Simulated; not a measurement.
Consider the ligand exchange at a Ge–O bond: `FC(F)(F)[O][GeH3]` + `N[SiH](O)F` → `O[SiH](F)[NH][GeH3]` + `OC(F)(F)F`.

Isolated molecules relaxed with PBE0-D4/def2-TZVP; ΔE leaves out vibrations. CBS: MP2 limit from def2 TZ/QZ plus the TZ coupled-cluster correction, frozen cores. This one scheme is used for every species. Functionals use def2-TZVPP. B3LYP here is the variant with VWN-RPA as its local correlation; programs differ in this. HSE06 is defined as in plane-wave codes. For Ge outer-core shells are correlated without core-valence functions, which leaves a few kJ/mol of doubt a bond. Scalar relativity is left out up to krypton. One conformer a species, not always the lowest.

```csv
level,ΔE (kJ/mol),difference from CCSD(T)/CBS
PBE0-D4,22.7,-1.4
B3LYP-D4,28.8,4.7
r2SCANh-D4,27.1,3.0
HSE06-D4,22.5,-1.6
BHLYP-D4,27.6,3.5
ωB97M-V,27.6,3.5
B2PLYP,29.2,5.1
revPBE,26.9,2.8
r2SCAN,28.7,4.6
r2SCAN0,26.4,2.3
CAM-B3LYP,32.2,8.1
LC-ωPBE,26.7,2.6
CCSD(T)/def2-SVP,17.4,-6.7
CCSD/def2-TZVPP,24.0,-0.1
MP2/def2-QZVPP,23.9,-0.2
HF/CBS(def2),32.0,7.9
CCSD(T)/CBS,24.1,0
```

Largest T1 diagnostic among the species: 0.012.

Leaving LDA and LC-ωPBE aside and taking each functional with its dispersion term where it has one, the values, not all of them listed here, spread over 8.0 kJ/mol, from HSE06-D4 to BLYP-D4. LDA lies −3.2 kJ/mol from PBE without D4. In def2-TZVPP, CCSD(T) changes the Hartree–Fock value by −7.5 kJ/mol (the triples alone add −0.7 kJ/mol) and MP2 changes it by −7.7 kJ/mol. The D4 term adds −3.1 kJ/mol with B3LYP and −1.8 kJ/mol with PBE0; it sums over pairs of atoms, weighted by their polarisabilities, and B3LYP, whose exchange is more repulsive, gets the larger term.

CCSD(T)/CBS has its own doubt, a few kJ/mol and more with outer-core shells, so smaller differences from it don't rank the levels.

Wall-clock times of runs on species here (6 to 11 atoms): CCSD(T)/def2-SVP single point (4 runs), 2.1 to 16 s each on 2 to 4 threads, plus one NVIDIA H100 GPU for one of the runs; PBE0-D4/def2-TZVP vibrational analysis (4 runs), 60 s to 3.1 min each on 2 to 4 threads, plus one NVIDIA H100 GPU for one of the runs. They ran on AMD EPYC 7R13 or Arm Neoverse V1 (where recorded). Some hosts and some GPUs were shared with other jobs. The program was a development build.
